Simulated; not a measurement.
Gas-phase electronic energies from the program, PBE0-D4/def2-TZVP geometries. CCSD(T)/CBS adds triple-zeta CCSD(T) − MP2 to the extrapolated MP2 energy (def2 sets, frozen cores). This one scheme is used for every species. Functionals use def2-TZVPP. Each species was taken in one conformer, which may not be the lowest.

`C=C[Si](F)(F)F` + HCl → `C=C[Si](F)(F)Cl` + H–F  (ligand exchange at the Si–F bond)

| species | revPBE-D4 energy (Eh) |
| --- | --- |
| `C=C[Si](F)(F)F` | -667.23559 |
| HCl | -460.73668 |
| `C=C[Si](F)(F)Cl` | -1027.49917 |
| H–F | -100.45779 |

Question: Work out ΔE.

Answer: ΔE = (-1027.49917) + (-100.45779) − (-667.23559) − (-460.73668) = 0.01531 Eh = +0.42 eV. CCSD(T)/CBS gives +0.54 eV.

Largest T1 diagnostic among the species: 0.012.

Leaving LDA and LC-ωPBE aside and taking each functional with its dispersion term where it has one, the values, not all of them listed here, spread over 0.20 eV, from revPBE-D4 to CAM-B3LYP-D4. In def2-TZVPP, CCSD(T) changes the Hartree–Fock value by −0.13 eV (the triples alone add −0.03 eV) and MP2 changes it by −0.20 eV.

Wall-clock times of runs on species here (2 to 9 atoms): revPBE-D4/def2-TZVPP single point (4 runs), 0.15 to 1.9 s each; PBE0-D4/def2-TZVP vibrational analysis (4 runs), 1.2 s to 2.5 min each. They ran on 2 to 4 threads of Intel Xeon Platinum 8259CL (where recorded). Some hosts were shared with other jobs. The program was a development build.
